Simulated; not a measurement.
Species: the curium ion Cm2+. Configuration: [Rn] 5f8. Calculated with a radial shooting solver on a logarithmic mesh with Libxc functionals: Dirac Kohn-Sham, PBE, spin-unpolarised, spherical densities, point nucleus; open shells fill j = l - 1/2 first.

Normalised radial functions P(r) = r R(r) (large component), r in bohr:

```
   r/bohr * 5d3/2, o 5d5/2, + 5f5/2 (the largest magnitude, 1.32, reaches the edge; | marks zero, & curves that meet)
 0.002283                             &
 0.003574                             &
 0.005549                             &
 0.008616                             &
  0.01349                             +&
  0.02094                             +o*
  0.03251                             +   &
  0.05089                             |+     o*
  0.07902                             | +        &
   0.1227                             |    *&
    0.192                   *o        |         +
   0.2982               o*            |      +
    0.463                        +    |        o *
   0.7246           +                 |                         o*
    1.125           +                 |              *o
    1.747                  +          |  *o
    2.734                        +    &
    4.246                            +&
```

5d3/2: eigenvalue -135.48 eV, 2 radial nodes at r = 0.144, 0.392 bohr, <r> = 0.792 bohr, 90 % of the charge inside 1.15 bohr. 5d5/2: eigenvalue -124.62 eV, 2 radial nodes at r = 0.150, 0.404 bohr, <r> = 0.820 bohr, 90 % of the charge inside 1.19 bohr. 5f5/2: eigenvalue -17.142 eV, 1 radial node at r = 0.398 bohr, <r> = 1.26 bohr, 90 % of the charge inside 2.05 bohr.

The calculation behind this needed 0.24 s of wall time on one thread (processor not recorded).
